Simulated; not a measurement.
Results at the PBE0-D4/def2-TZVP geometry: HOMO energy (B3LYP/def2-TZVPP) -7.87 eV; LUMO energy (PBE/def2-TZVPP) -1.86 eV; HOMO–LUMO gap (B3LYP/def2-TZVPP) 6.75 eV.

Each molecule was computed in one conformer, which needn't be the lowest.

Question: Which molecule gave them?
A. `C=C(F)[SiH2]Cl`
B. `F[C@H]1[SiH2][C@@H]1Cl`
C. `CC([SiH3])CCl`
D. `[BH2][Al]([SiH3])[O][SiH3]`

Answer: A. The others give `CC([SiH3])CCl`: -8.01, -0.64, 8.08; `[BH2][Al]([SiH3])[O][SiH3]`: -6.83, -3.59, 4.08; `F[C@H]1[SiH2][C@@H]1Cl`: -7.14, -1.54, 6.26.

B3LYP here is the variant with VWN-RPA as its local correlation; programs differ in this.

Wall time of a run on species here: PBE0-D4/def2-TZVP vibrational analysis, 2 min. It ran on 4 threads (processor not recorded). Development build of the program.
